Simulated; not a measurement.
Relaxation of CuS (multiplicity 2). Method: PBE/def2-TZVP, unrestricted as run.

Input:
```yaml
crystal:
  periodic: [false, false, false]
  atoms:
    - { symbol: Cu, position_ang: [0.0237, 0.0443, -1.0553] }
    - { symbol: S, position_ang: [-0.0237, -0.0443, 1.0553] }
basis:
  gaussian: { orbitals: def2-TZVP }
hamiltonian:
  xc: pbe
magnetization:
  spin_polarized: true
  initial_magnetization: 1
relax:
  f_tol: 0.004
  max_steps: 150
  escape_saddle: false
```

Output:

```
[...]
integrals: 0.02 GiB planned
714 factors; their error is unknown
mean field: 0.22 GiB planned
mean field evaluation 1: about -55462.3198 eV, gradient 2.9e1 eV
mean field evaluation 2: about -55421.5272 eV, gradient 1.5e2 eV
mean field evaluation 4: about -55463.3307 eV, gradient 2.1e1 eV
mean field evaluation 8: about -55464.8322 eV, gradient 1.4e-1 eV
mean field evaluation 16: about -55464.8006 eV, gradient 4.0e-5 eV
mean field evaluation 32: about -55462.8077 eV, gradient 3.8e-3 eV
mean field evaluation 64: about -55464.3651 eV, gradient 8.4e0 eV
mean field evaluation 96: about -55464.6693 eV, gradient 6.0e0 eV
mean field -55464.80056656 eV, -2038.2938254290 hartree, gradient 4.0e-5 eV, S^2 0.754593; 12 other end points of the search recorded, 0 dependent functions left out
the calculation of the forces begins
reference -55464.80059988 eV, -2038.2938266535 hartree; 23, 22 occupied and 59, 60 virtual orbitals, 714 factors
relax step   1: F+E_penalty+E_count = -55464.80056656 eV  Δ(F+E_penalty+E_count) = +0.000e0 eV  max|allowed force component| = 6.070e-1 eV/Å  Δτ_max = 0.0000 Å  (375 SCF iters, accepted)
these checks for a lower state are left out or cut short: starts, cluster_reference, orbital_swaps, neighbouring_geometries, increment
integrals: 0.02 GiB planned
714 factors; their error is unknown
mean field: 0.22 GiB planned
mean field -55464.81409316 eV, -2038.2943225223 hartree, gradient 3.7e-5 eV, S^2 0.754396; 0 other end points of the search recorded, 0 dependent functions left out
the calculation of the forces begins
reference -55464.81412648 eV, -2038.2943237468 hartree; 23, 22 occupied and 59, 60 virtual orbitals, 714 factors
relax step   2: F+E_penalty+E_count = -55464.81409316 eV  Δ(F+E_penalty+E_count) = -1.353e-2 eV  max|allowed force component| = 2.609e-1 eV/Å  Δτ_max = 0.0154 Å  (31 SCF iters, accepted)
these checks for a lower state are left out or cut short: starts, cluster_reference, orbital_swaps, neighbouring_geometries, increment
integrals: 0.02 GiB planned
714 factors; their error is unknown
mean field: 0.22 GiB planned
mean field -55464.81675171 eV, -2038.2944202223 hartree, gradient 3.9e-5 eV, S^2 0.754256; 0 other end points of the search recorded, 0 dependent functions left out
the calculation of the forces begins
reference -55464.81678503 eV, -2038.2944214466 hartree; 23, 22 occupied and 59, 60 virtual orbitals, 714 factors
relax step   3: F+E_penalty+E_count = -55464.81675171 eV  Δ(F+E_penalty+E_count) = -2.659e-3 eV  max|allowed force component| = 3.959e-2 eV/Å  Δτ_max = 0.0117 Å  (31 SCF iters, accepted)
these checks for a lower state are left out or cut short: starts, cluster_reference, orbital_swaps, neighbouring_geometries, increment
integrals: 0.02 GiB planned
714 factors; their error is unknown
mean field: 0.22 GiB planned
mean field -55464.81680770 eV, -2038.2944222799 hartree, gradient 8.7e-6 eV, S^2 0.754276; 0 other end points of the search recorded, 0 dependent functions left out
the calculation of the forces begins
reference -55464.81684102 eV, -2038.2944235043 hartree; 23, 22 occupied and 59, 60 virtual orbitals, 714 factors
relax step   4: F+E_penalty+E_count = -55464.81680770 eV  Δ(F+E_penalty+E_count) = -5.599e-5 eV  max|allowed force component| = 7.164e-3 eV/Å  Δτ_max = 0.0017 Å  (27 SCF iters, accepted)
these checks for a lower state are left out or cut short: starts, cluster_reference, orbital_swaps, neighbouring_geometries, increment
integrals: 0.02 GiB planned
714 factors; their error is unknown
mean field: 0.22 GiB planned
mean field evaluation 128: about -55464.8168 eV, gradient 1.4e-2 eV
mean field -55464.81680962 eV, -2038.2944223504 hartree, gradient 2.4e-5 eV, S^2 0.754273; 0 other end points of the search recorded, 0 dependent functions left out
the calculation of the forces begins
reference -55464.81684294 eV, -2038.2944235747 hartree; 23, 22 occupied and 59, 60 virtual orbitals, 714 factors
relax step   5: F+E_penalty+E_count = -55464.81680962 eV  Δ(F+E_penalty+E_count) = -1.918e-6 eV  max|allowed force component| = 7.710e-5 eV/Å  Δτ_max = 0.0003 Å  (23 SCF iters, accepted)
integrals: 0.02 GiB planned
714 factors; their error is unknown
mean field: 0.22 GiB planned
mean field evaluation 160: about -55463.3981 eV, gradient 1.1e-4 eV
mean field evaluation 192: about -55463.9757 eV, gradient 2.5e0 eV
mean field evaluation 224: about -55463.9493 eV, gradient 4.0e0 eV
mean field -55464.81680962 eV, -2038.2944223504 hartree, gradient 2.4e-5 eV, S^2 0.754273; 11 other end points of the search recorded, 0 dependent functions left out
the calculation of the forces begins
reference -55464.81684294 eV, -2038.2944235747 hartree; 23, 22 occupied and 59, 60 virtual orbitals, 714 factors
Total energy: -55464.81684294 eV, -2038.2944235747 hartree
Atom 0 at     0.023125     0.043225    -1.029696 Å, force    -0.000002    -0.000003     0.000077 eV/Å
Atom 1 at    -0.023125    -0.043225     1.029696 Å, force     0.000002     0.000003    -0.000077 eV/Å
Dipole moment:     0.017630     0.032954    -0.785024 e Å
```

Vibrations at the relaxed geometry, end of the output:

```
the calculation of the forces begins
reference -55464.81680094 eV, -2038.2944220313 hartree; 23, 22 occupied and 59, 60 virtual orbitals, 714 factors
these checks for a lower state are left out or cut short: stability, starts, cluster_reference, orbital_swaps, neighbouring_geometries, increment
integrals: 0.02 GiB planned
714 factors; their error is unknown
mean field: 0.22 GiB planned
mean field evaluation 192: about -55464.8168 eV, gradient 1.9e-6 eV
mean field -55464.81676766 eV, -2038.2944208086 hartree, gradient 1.9e-6 eV, S^2 0.754259; 0 other end points of the search recorded, 0 dependent functions left out
the calculation of the forces begins
reference -55464.81680098 eV, -2038.2944220329 hartree; 23, 22 occupied and 59, 60 virtual orbitals, 714 factors
Total energy: -55464.81684294 eV, -2038.2944235747 hartree
Atom 0 at     0.023125     0.043225    -1.029697 Å, force    -0.000002    -0.000003     0.000078 eV/Å
Atom 1 at    -0.023125    -0.043225     1.029697 Å, force     0.000002     0.000003    -0.000078 eV/Å
Dipole moment:     0.017630     0.032954    -0.785024 e Å
Vibrations: 414.03 cm⁻¹, zero-point energy 0.025666 eV
```

Outcome: the intended bonds are there; minimum. No other multiplicity that converged ends lower. <S²> = 0.75. Bonds are judged by distance (1.2 times the sum of covalent radii, 1.32 for bridging hydrogen, 1.5 where pieces are held stiffly; atoms across a flat four-ring of two O, N, S or halogen bridges, and doubly bridged s-block atoms, are not joined).
